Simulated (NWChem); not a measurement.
System: AlAsH5F; SMILES of its parts [AsH3].[F][AlH2]

Here is an NWChem input.

```
start job
memory heap 200 mb stack 900 mb global 1100 mb
geometry units angstroms noautoz
  Al    -0.667901     1.509006    -0.030752
  H     -1.386726     1.807169     1.369444
  H     -1.451792     1.341995    -1.417810
  F      0.969503     1.952886    -0.143069
  As    -0.071750    -1.065916     0.386006
  H      0.812210    -1.418231     1.576669
  H      0.753126    -1.796473    -0.667170
  H     -1.108403    -2.164649     0.598314
end
basis spherical
  Al library def2-tzvp
  H library def2-tzvp
  F library def2-tzvp
  As library def2-tzvp
end
dft
  xc b3lyp
  iterations 150
  mulliken
end
task dft energy
```

The geometry was optimised at PBE-D3(BJ)/def2-SVP.

Question: Predict the main results of this run. (B3LYP/def2-TZVP.) Quantities: energy (Ha); highest occupied level (eV); orbital gap (eV); dipole (D).

Answer: 
```json
{
 "energy (Ha)": "-2581.33",
 "highest occupied level (eV)": "-7.86",
 "orbital gap (eV)": "7.00",
 "dipole (D)": "4.09"
}
```
